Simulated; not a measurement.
Reactions of CH4BClS, SMILES `CSBCl`.

Calculated with an electronic-structure code (gas phase, PBE0-D4/def2-TZVP geometries, no zero-point term in ΔE). CCSD(T)/CBS adds triple-zeta CCSD(T) − MP2 to the extrapolated MP2 energy (def2 sets, frozen cores). This one scheme is used for every species, atoms too. DFT in def2-TZVPP. No spin–orbit coupling; open shells (•) take unrestricted orbitals. Spin–orbit coupling would lower the free atoms: a little for B, C, Cl, S. Elements past krypton have def2 core potentials. Bonds to Hf are less sure, by a few kJ/mol each and by 10 to 20 or more in all where they break to atoms, as the def2 sets lack core-valence functions. One conformer a species, not always the lowest. Close contacts that the SMILES don't draw, and that count in the energies: O···B 1.66 Å in `BC(O)O`; O···B 1.70 Å in `BC(O)OBCl`.

```csv
reaction,PBE0-D4 (kcal/mol),ωB97M-V (kcal/mol)
`CSBCl` + `BC(O)O` → `BC(O)OBCl` + CH₃SH,-7.1,-9.6
`CSBCl` → `SCBCl`,21.1,19.6
`CSBCl` + HCl → `ClBCl` + CH₃SH,0.9,-0.3
`CSBCl` → `[CH2]` (triplet) + `SBCl`,102.2,103.0
`CSBCl` + `[AlH3]` → `[AlH2][BH]Cl` + CH₃SH,28.5,29.1
`CSBCl` + `C[S][Hf]([OH])([F])[Cl]` → `C[O][Hf]([F])([Cl])[S]C` + `SBCl`,8.7,8.5
`CSBCl` + SiH₄ → `CSB[SiH3]` + HCl,20.5,22.5
`CSBCl` + H₂S → `CSBS` + HCl,1.4,2.5
`CSBCl` → B• + C• + Cl• + 4 H• + S•,689.1,687.4
```

(1) Give the CCSD(T)/CBS values in the same order. (An estimate is asked.)

Largest T1 diagnostic: 0.015, for `C[S][Hf]([OH])([F])[Cl]`.

Answers

(1) The program gave: -8.9, 20.2, 0.5, 102.5, 28.1, 8.8, 21.2, 2.0, 680.3 kcal/mol.

Wall-clock times of runs on species here (2 to 13 atoms): PBE0-D4/def2-TZVPP single point (17 runs), 0.2 to 7.5 s each on 2 to 4 threads, plus one NVIDIA H100 GPU for 2 of the runs; PBE0-D4/def2-TZVP vibrational analysis (15 runs), 1.5 s to 3.9 min each on 2 to 4 threads. They ran on various AMD EPYC, Arm Neoverse and Intel Xeon processors (where recorded). Some hosts and some GPUs were shared, so the times are rough. The program was a development build.
